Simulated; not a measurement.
Reactions of AlBrH$_{4}$OSi (`[AlH2][O][SiH2]Br`).

Gas-phase electronic energies from the program, PBE0-D4/def2-TZVP geometries. CCSD(T)/CBS adds triple-zeta CCSD(T) − MP2 to the extrapolated MP2 energy (def2 sets, frozen cores). This one scheme is used for every species. For Br outer-core shells are correlated without core-valence functions, which leaves a few kJ/mol of doubt a bond. Scalar relativity is left out up to krypton. One conformer a species, not always the lowest.

```json
{"reaction": "`[AlH2][O][SiH2]Br` + `OB(F)[SiH2]S` → `OB(F)[SiH2]Br` + `[AlH2][O][SiH2]S`", "MP2/CBS(def2) (kJ/mol)": "-4", "CCSD/CBS(def2) (kJ/mol)": "-2", "CCSD(T)/CBS(def2) (kJ/mol)": "-4"}
{"reaction": "`[AlH2][O][SiH2]Br` + `N=C(S)CO` → `[AlH2][O][SiH2]S` + `N=C(Br)CO`", "MP2/CBS(def2) (kJ/mol)": "38", "CCSD/CBS(def2) (kJ/mol)": "40", "CCSD(T)/CBS(def2) (kJ/mol)": "38"}
{"reaction": "`[AlH2][O][SiH2]Br` + `NC1=C(O)C1` → `O[SiH](Br)[O][AlH2]` + `NC1=CC1`", "MP2/CBS(def2) (kJ/mol)": "-212", "CCSD/CBS(def2) (kJ/mol)": "-207", "CCSD(T)/CBS(def2) (kJ/mol)": "-205"}
{"reaction": "`[AlH2][O][SiH2]Br` + `OBC[SiH3]` → `OB[CH2][AlH2]` + `[SiH3]O[SiH2]Br`", "MP2/CBS(def2) (kJ/mol)": "51", "CCSD/CBS(def2) (kJ/mol)": "51", "CCSD(T)/CBS(def2) (kJ/mol)": "50"}
{"reaction": "`[AlH2][O][SiH2]Br` + `[NH2][Zn][OH]` → `O[SiH2][O][AlH2]` + `[NH2][Zn][Br]`", "MP2/CBS(def2) (kJ/mol)": "-111", "CCSD/CBS(def2) (kJ/mol)": "-120", "CCSD(T)/CBS(def2) (kJ/mol)": "-116"}
{"reaction": "`[AlH2][O][SiH2]Br` + `[NH2][AlH2]` → `[AlH2][NH][SiH2]Br` + `[OH][AlH2]`", "MP2/CBS(def2) (kJ/mol)": "53", "CCSD/CBS(def2) (kJ/mol)": "57", "CCSD(T)/CBS(def2) (kJ/mol)": "54"}
{"reaction": "`[AlH2][O][SiH2]Br` + `[NH2][ZnH]` → `[NH2][AlH2]` + `[ZnH][O][SiH2]Br`", "MP2/CBS(def2) (kJ/mol)": "-1", "CCSD/CBS(def2) (kJ/mol)": "-3", "CCSD(T)/CBS(def2) (kJ/mol)": "-4"}
```

Largest T1 diagnostic: 0.017, for `[NH2][Zn][OH]`.

Wall-clock times of runs on species here (5 to 11 atoms): PBE0-D4/def2-TZVP relaxation (20 runs), 2.9 s to 2.3 min each on 2 to 4 threads, plus one NVIDIA H100 GPU for one of the runs; PBE0-D4/def2-TZVP vibrational analysis (16 runs), 22 s to 3.5 min each on 2 to 4 threads, plus one NVIDIA H100 GPU for one of the runs. They ran on various AMD EPYC, Arm Neoverse and Intel Xeon processors (where recorded). Some hosts and some GPUs were shared, so the times are rough. The program was a development build.
